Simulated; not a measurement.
All-electron atom: neutral palladium in [Ar] 3d10 4s1 4p6 4d10 5p1 (not the ground configuration).

All-electron calculation, Dirac Kohn-Sham, LDA (Slater exchange, Perdew-Wang correlation), spin-unpolarised, spherical densities, finite nucleus; open shells are shared between the two j in proportion to 2j + 1; Fermi nuclear charge, rms radius 4.5318 fm. Program: a radial shooting solver on a logarithmic mesh with Libxc functionals.

Energy parts (eV):
| part | energy |
|---|---|
| total | -137114.485 |
| kinetic | 143159.845 |
| electron-nucleus | -332176.180 |
| Hartree | 55684.237 |
| exchange-correlation | -3782.386 |

Orbitals (lengths in bohr, moments of r in powers of bohr; r(max) is where P^2 peaks):
| orbital | occ. | eigenvalue (eV) | r(max) |
|---|---|---|---|
| 1s1/2 | 2 | -24130.77 | 0.02068 |
| 2s1/2 | 2 | -3530.379 | 0.1171 |
| 2p1/2 | 2 | -3277.511 | 0.09051 |
| 2p3/2 | 4 | -3118.328 | 0.09469 |
| 3s1/2 | 2 | -643.0159 | 0.3424 |
| 3p1/2 | 2 | -543.0417 | 0.3287 |
| 3p3/2 | 4 | -515.2820 | 0.3385 |
| 3d3/2 | 4 | -337.4651 | 0.2803 |
| 3d5/2 | 6 | -331.9241 | 0.2831 |
| 4s1/2 | 1 | -92.2547 | 0.8478 |
| 4p1/2 | 2 | -61.0547 | 0.8876 |
| 4p3/2 | 4 | -56.4484 | 0.9126 |
| 4d3/2 | 4 | -9.8558 | 1.068 |
| 4d5/2 | 6 | -9.3493 | 1.080 |
| 5s1/2 | 0 | -5.9416 | 2.478 |
| 5p1/2 | 0.333333 | -1.9628 | 3.388 |
| 5p3/2 | 0.666667 | -1.8065 | 3.555 |

The highest occupied level is 5p3/2 at -1.807 eV. The configuration is held as typed, so some empty levels lie below it. The electron density at the nucleus is 1.32e+05 e/bohr^3.

Time and hardware: the run behind this needed 0.2 s of wall time on one thread (processor not recorded).
